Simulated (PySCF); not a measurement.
Saddle point of CH6BClO, singlet (BH₂Cl ([BH2][Cl]) + CH₄O ([CH3][OH]) → CH₅BO ([BH2][O][CH3]) + HCl; bonds formed: Cl2–H5; dative contacts that become bonds: B1–O6; bonds broken: B1–Cl2, H5–O6), PBE0-D4/def2-TZVP structure:

```
atom    x (Å)    y (Å)    z (Å)
  B1  -0.8251  -0.4114  -0.8288
 Cl2  -0.1805   1.5919  -1.7291
  H3  -0.0514  -1.2105  -1.2601
  H4  -1.9795  -0.3894  -1.1097
  H5  -0.3174   1.2259  -0.2904
  O6  -0.5028   0.1943   0.4607
  C7   0.7344  -0.1801   1.0691
  H8   1.5691   0.0051   0.3883
  H9   0.7015  -1.2389   1.3250
 H10   0.8518   0.4132   1.9749
```

Energies are electronic, without zero-point energy. Barriers and step energies count from the start structure reached by relaxing down the imaginary mode; all methods use the PBE0-D4 structures, on which another method's saddle can fall below an end. Program: PySCF 2.14 with density fitting (its default auxiliary sets; JK sets also for MP2 and CCSD(T)). Basis: def2-TZVPP, with def2-QZVPP for the basis limit. Cores are frozen in the correlated methods. B3LYP uses VWN-RPA correlation. Extrapolation: Hartree–Fock as exp(−7.88 √X), correlation as X^−2.97.

```csv
method,barrier (kJ/mol),step energy (kJ/mol)
SPW92,?,21.0
PBE-D4,67.9,1.0
r2SCAN-D4,74.9,4.0
PBE0-D4,81.9,6.3
B3LYP-D4,79.1,-11.8
BHLYP-D4,94.4,-7.5
wB97M-V,88.0,2.7
HF,?,-24.2
MP2,?,4.3
CCSD,95.8,-3.6
CCSD(T),89.6,-0.9
```

Problem. Fill in the withheld barriers. (An estimate is asked for; the value comes from the calculation.)

Solution. Computed: SPW92 62.1; MP2 86.5; HF 113.7 kJ/mol. Each is the energy of the saddle less that of the start structure, by the same method.

For comparison, the barrier by CCSD(T) at an estimated basis limit (MP2 extrapolated from triple and quadruple zeta, plus CCSD(T) − MP2 in triple zeta) is 89.9 kJ/mol.

The T1 diagnostic stays at or below 0.013.

The step is the kind of ligand exchange by which a precursor binds to a hydroxyl group, or is hydrolysed, in atomic layer deposition of oxides.

Labels in which every atom is bracketed show which atoms are joined, not bond orders.

For scale, one of the runs: CCSD(T)/def2-TZVPP, 219 basis functions, launched by `OMP_NUM_THREADS=4 python run.py`. Time: 10 min of wall clock on 4 CPU threads of an Arm Neoverse V1; the host was shared. Peak host memory: 3.5 GiB.
